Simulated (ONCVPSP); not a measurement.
Pseudopotential generation for plutonium (Pu): ONCV, PBEsol, fully relativistic.

plutonium, optimised norm-conserving Vanderbilt (ONCV), made with ONCVPSP 4.0.1 (PBEsol, fully relativistic). Core [Xe] 4f14 5d10, reference 5f6 6s2 6p6 7s0.5 (charge +1.5). Waves: 6s+7s: rc 2.60 bohr, ncon 4, nbas 7, qcut 3.8 1/bohr, 2 projectors; 6p: rc 1.75 bohr, ncon 3, nbas 8, qcut 5 1/bohr, 2 projectors, debl 0.9 Ha; d scattering state at 0.31 Ha: rc 2.40 bohr, ncon 3, nbas 8, qcut 4.4 1/bohr, 2 projectors, debl 3.7 Ha; 5f: rc 1.90 bohr, ncon 3, nbas 8, qcut 9.9 1/bohr, 2 projectors, debl 3.2 Ha. Local part: polynomial inside 1.20 bohr (lpopt 3, dvloc0 2 Ha). Core correction: polynomial model core, fcfact 0.45.

Open shells are filled in proportion to 2j + 1.

In the p channel the program set the typed energies aside and used -1.092, 0.250 Ha (j = l + 1/2; the other j can differ). In the d channel the program set the typed energies aside and used 0.050, 3.750 Ha (j = l + 1/2; the other j can differ).

All-electron outer shells of the reference configuration (PBEsol, scalar-relativistic, ld1.x):

```
shell  level (eV)  outermost node (bohr)  outermost maximum (bohr)
   6s      -58.78                   0.75                      1.29
   6p      -32.11                   0.85                      1.56
   7s      -11.64                   1.68                      3.22
   5f      -11.58                   0.42                      0.99
```

Problem. Does the generator finish with these settings?

Solution. Yes, a potential is produced and its reference levels are reproduced.

Problem. Estimate the cutoffs (Ha) at which the residual kinetic energy of the hardest occupied pseudo-wave falls to 1 and 0.1 mHa per electron.

Solution. 35 Ha and 71 Ha.

Problem. Does the potential have ghost states?

Solution. Ghosts flagged at negative energy: s at -32.7 eV; GHOST(+) flagged for p3/2 at 69.8 eV, p1/2 at 112.3 eV, d5/2 at 160.4 eV, d3/2 at 164.1 eV. A true bound ghost makes a file unfit for plane-wave use.

Problem. Tests: 5f6 6s2 6p6 7s2; 5f6 6s2 6p6 7s1; 5f6 6s2 6p6 7s0; 5f7 6s2 6p6 7s0. Which has the largest error in its energy relative to the reference configuration, and how large is it?

Solution. 5f7 6s2 6p6 7s0, with +9.2 meV (all-electron minus pseudo) on -3.00 eV.

Cost: the ONCVPSP run behind this took 8.5 s of wall time on one thread (processor not recorded).
